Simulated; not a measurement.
Species: Bk86+. Configuration: [Ne] 3s1 (the NIST ground configuration). Method: scalar-relativistic Kohn-Sham, LDA (Slater exchange, VWN5 correlation), spin-polarised, spherical densities, finite nucleus; open shells are filled with parallel spins first (spin-orbit coupling, left out, can overturn this in heavy ions); Fermi nuclear charge, rms radius 5.82 fm (estimated from 0.836 A^(1/3) + 0.57 fm); computed with a radial shooting solver on a logarithmic mesh with Libxc functionals.

Unscreened Slater integrals over Kohn-Sham orbitals (eV). They are taken over the spin-up orbitals.

\begin{tabular}{lr}
integral & value \\ \hline
F0(3s,3s) & 192.65 \\
F0(3s,2p) & 250.66 \\
G1(3s,2p) & 27.432 \\
F0(3s,2s) & 248.41 \\
G0(3s,2s) & 22.420 \\
F0(3s,1s) & 296.90 \\
G0(3s,1s) & 17.548 \\
F0(2p,2p) & 504.42 \\
F2(2p,2p) & 236.64 \\
F0(2p,2s) & 483.77 \\
G1(2p,2s) & 282.93 \\
F0(2p,1s) & 692.75 \\
G1(2p,1s) & 129.36 \\
F0(2s,2s) & 472.53 \\
F0(2s,1s) & 679.45 \\
G0(2s,1s) & 75.141 \\
F0(1s,1s) & 2084.1 \\
\end{tabular}

The calculation behind this took 0.09 s of wall time on one thread (processor not recorded).
